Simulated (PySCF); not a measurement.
tert-butanol (C$_{4}$H$_{10}$O), singlet, at a GFN2-xTB geometry.

The PySCF input:
```python
from pyscf import gto, scf, dft
import numpy

mol = gto.Mole()
mol.atom = '''
    C    -0.09595435   -1.37900221   -0.63235794
    C    -0.00858858    0.00214056    0.02848589
    C    -0.50866758    1.07957765   -0.94154145
    C     1.42871705    0.29720240    0.45618667
    O    -0.78289461    0.02189772    1.21917324
    H     0.54676794   -1.42221073   -1.50718596
    H     0.21686821   -2.14623198    0.07195239
    H    -1.11835375   -1.59064795   -0.94283205
    H    -0.48794541    2.05242328   -0.45605771
    H     0.12084258    1.11507526   -1.82626732
    H    -1.53138047    0.86979942   -1.25225042
    H     2.08967227    0.29979049   -0.40550846
    H     1.76209921   -0.45800822    1.16245756
    H     1.47267483    1.26612584    0.94563571
    H    -1.70112776   -0.16080754    0.99203142
'''
mol.basis = '6-311++g**'
mol.verbose = 4
mol.build()
print('smallest overlap eigenvalue', numpy.linalg.eigvalsh(mol.intor('int1e_ovlp'))[0])

mf = dft.RKS(mol)
mf.xc = 'pbe0'
mf = mf.density_fit(auxbasis='def2-universal-jkfit')
mf.kernel()
```

### Question
What HOMO-LUMO gap does DF-PBE0/6-311++G** (PySCF) give?

### Answer
7.59 eV

### Question
Predict the number of basis functions from DF-PBE0/6-311++G**.

### Answer
180

### Question
Predict the total energy from DF-PBE0/6-311++G**.

### Answer
-466.929728 Ry

### Question
What is the computed Mulliken (on the basis functions themselves) charges in atom order (DF-PBE0/6-311++G**)?

### Answer
C1 -0.61, C2 0.01, C3 -0.61, C4 -0.53, O5 -0.15, H6 0.17, H7 0.20, H8 0.17, H9 0.20, H10 0.17, H11 0.17, H12 0.17, H13 0.19, H14 0.19, H15 0.26

### Question
What HOMO energy does DF-PBE0/6-311++G** give?

### Answer
-7.76 eV

### Question
What is the computed dipole moment (DF-PBE0/6-311++G**)?

### Answer
1.66 D
